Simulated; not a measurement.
`FB([SiH3])C[SiH3]` + `C[SiH](O)O` → `C[SiH](O)O[SiH3]` + `CB(F)[SiH3]`  (ligand exchange at the Si–C bond)

Calculated with an electronic-structure code (gas phase, PBE0-D4/def2-TZVP geometries, no zero-point term in ΔE). CCSD(T)/CBS adds triple-zeta CCSD(T) − MP2 to the extrapolated MP2 energy (def2 sets, frozen cores). DFT in def2-TZVPP. Each species was taken in one conformer, which may not be the lowest.

```csv
species,B2PLYP energy (Eh)
`FB([SiH3])C[SiH3]`,-746.36297
`C[SiH](O)O`,-481.61524
`C[SiH](O)O[SiH3]`,-772.23551
`CB(F)[SiH3]`,-455.78043
```

Q: Work out ΔE.

A: ΔE = (-772.23551) + (-455.78043) − (-746.36297) − (-481.61524) = -0.03773 Eh = -23.7 kcal/mol. CCSD(T)/CBS gives -22.4 kcal/mol.

Largest T1 diagnostic among the species: 0.013.

From PBE to PBE0 (25 % exact exchange), in def2-TZVPP and without D4, ΔE moves by −1.3 kcal/mol. In def2-TZVPP, CCSD(T) changes the Hartree–Fock value by +6.4 kcal/mol (the triples alone add +1.0 kcal/mol) and MP2 changes it by +6.4 kcal/mol.

Wall-clock times of runs on species here: PBE0-D4/def2-TZVP vibrational analysis (3 runs), 1.9 to 3.5 min each. They ran on 2 to 4 threads of Arm Neoverse V1 (where recorded). Some shared hosts; development build.
